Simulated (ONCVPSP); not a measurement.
## Plane-wave convergence, ONCV potential for americium (Am)

Am, optimised norm-conserving Vanderbilt (ONCV), made with ONCVPSP 4.0.1 (PBE, fully relativistic). Core [Xe] 4f14 5d10, reference 5f7 6s2 6p6 7s2. Waves: 6s+7s: rc 2.65 bohr, ncon 4, nbas 8, qcut 5.5 1/bohr, 2 projectors; 6p: rc 2.85 bohr, ncon 4, nbas 8, qcut 4 1/bohr, 1 projector; d scattering state at 0.29 Ha: rc 2.60 bohr, ncon 4, nbas 7, qcut 4.2 1/bohr, 2 projectors, debl 0.6 Ha; 5f: rc 1.65 bohr, ncon 4, nbas 7, qcut 9.3 1/bohr, 2 projectors, debl 1.2 Ha. Local part: polynomial inside 1.45 bohr (lpopt 3, dvloc0 0 Ha). Core correction: Teter function fitted to the true core (icmod 2), fcfact 0.15.

Open shells are filled in proportion to 2j + 1.

In the d channel the program set the typed energies aside and used 0.050, 0.650 Ha (j = l + 1/2; the other j can differ).

Question: For each optimised wave give the share of its norm inside rc, the residual kinetic energy above qcut (Ha) and the cutoffs (Ha) for errors of 10, 1, 0.1 and 0.01 mHa per electron.

Answer:

| wave | norm inside rc | residual KE | 10 mHa | 1 mHa | 0.1 mHa | 0.01 mHa |
| --- | --- | --- | --- | --- | --- | --- |
| 6s | 0.989 | 3.3e-08 | 3.9 | 8.2 | 10.4 | 11.9 |
| 7s | 0.135 | 1.7e-07 | 2.6 | 8.1 | 10.6 | 12.5 |
| 6p j=3/2 | 0.933 | 7.6e-07 | 3.8 | 5.0 | 6.1 | 7.0 |
| 6p j=1/2 | 0.979 | 3.8e-05 | 5.0 | 6.4 | 7.5 | 14.9 |
| d projector 1 j=5/2 | 0.059 | 1.1e-06 | 2.3 | 3.9 | 5.2 | 6.5 |
| d projector 2 j=5/2 | 0.122 | 1.2e-05 | 3.6 | 5.1 | 6.4 | 8.8 |
| d projector 1 j=3/2 | 0.357 | 1.8e-06 | 3.8 | 5.3 | 6.6 | 7.7 |
| d projector 2 j=3/2 | 0.117 | 7.3e-06 | 4.0 | 5.5 | 6.8 | 8.2 |
| 5f j=7/2 | 0.732 | 8.8e-05 | 33.0 | 38.1 | 43.8 | 76.8 |
| f projector 2 j=7/2 | 0.127 | 1.1e-04 | 32.1 | 38.2 | 43.7 | 73.9 |
| 5f j=5/2 | 0.761 | 1.0e-04 | 33.3 | 38.4 | 44.2 | 77.0 |
| f projector 2 j=5/2 | 0.121 | 1.2e-04 | 32.4 | 38.4 | 44.0 | 76.1 |

The occupied waves need 38 Ha and 44 Ha for 1 and 0.1 mHa. Note: no bound ghost flagged; GHOST(+) flagged for s at 39.6 eV. 2 of 4 tests not solved or not reliable.

Run time: the ONCVPSP run behind this took 8.7 s (wall time) on one thread (processor not recorded).
